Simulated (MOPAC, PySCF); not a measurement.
C14H32 with the pieces (SMILES) CCCCCCC, neutral singlet in the gas phase. 

Z-matrix (Å, degrees):
```
C
H 1 1.1137
H 1 1.1137 2 105.49
C 1 1.5304 2 109.31 3 -117.32
H 4 1.1139 1 109.32 2 -65.24
H 4 1.1139 5 105.47 1 117.34
C 1 1.5304 2 109.31 3 117.33
H 7 1.1139 1 109.32 2 65.22
H 7 1.1139 8 105.47 1 -117.34
C 4 1.5314 5 109.29 6 117.27
H 10 1.1129 4 109.11 5 65.53
H 10 1.1130 11 105.52 4 -116.98
C 10 1.5288 11 109.73 12 -118.04
H 13 1.1087 10 111.88 11 58.04
H 13 1.1102 14 107.59 10 122.56
H 13 1.1102 14 107.44 15 115.12
C 7 1.5314 8 109.29 9 -117.27
H 17 1.1129 7 109.11 8 -65.56
H 17 1.1130 18 105.52 7 116.98
C 17 1.5288 18 109.72 19 118.04
H 20 1.1087 17 111.88 18 -58.07
H 20 1.1102 21 107.59 17 -122.56
H 20 1.1102 21 107.44 22 -115.12
H 19 2.3229 17 143.82 18 -179.84
C 24 1.1130 19 143.28 17 -0.05
H 25 1.1129 24 105.52 19 179.90
C 25 1.5288 26 109.73 24 -118.04
H 27 1.1087 25 111.88 26 58.03
H 27 1.1102 28 107.44 25 -122.32
H 27 1.1102 28 107.59 29 -115.12
C 25 1.5314 26 109.11 24 116.98
H 31 1.1139 25 109.29 26 65.53
H 31 1.1139 32 105.47 25 -117.27
C 31 1.5304 32 109.32 33 -117.34
H 34 1.1137 31 109.31 32 -65.25
H 34 1.1137 35 105.49 31 117.32
C 34 1.5304 35 109.31 36 117.33
H 37 1.1139 34 109.32 35 65.23
H 37 1.1139 38 105.47 34 -117.34
C 37 1.5314 38 109.29 39 -117.27
H 40 1.1129 37 109.11 38 -65.56
H 40 1.1130 41 105.52 37 116.98
C 40 1.5288 41 109.72 42 118.04
H 43 1.1087 40 111.88 41 -58.06
H 43 1.1102 44 107.44 40 122.32
H 43 1.1102 44 107.59 45 115.12
```
Charge 0, multiplicity 1.

All levels are single points at this geometry (PBE-D3(BJ)/def2-SVP); Pople sets use spherical d functions. Orbital energies aren't observables, and empty levels follow the basis.

PM7 in MOPAC gives gap (eV) = 14.73.

Task: Estimate the gap (eV) from each of these levels: CAM-B3LYP-D3(BJ)/def2-SVP in PySCF; PBE-D3(BJ)/def2-SVP in PySCF; B3LYP/6-31G* in PySCF; PBE/6-31G* in PySCF; HF/6-31G* in PySCF; AM1 in MOPAC; PM3 in MOPAC; PM6 in MOPAC.

Result: 
```tsv
level	gap (eV)
CAM-B3LYP-D3(BJ)/def2-SVP in PySCF	12.06
PBE-D3(BJ)/def2-SVP in PySCF	7.50
B3LYP/6-31G* in PySCF	9.54
PBE/6-31G* in PySCF	7.78
HF/6-31G* in PySCF	16.80
AM1 in MOPAC	14.35
PM3 in MOPAC	14.04
PM6 in MOPAC	14.78
```
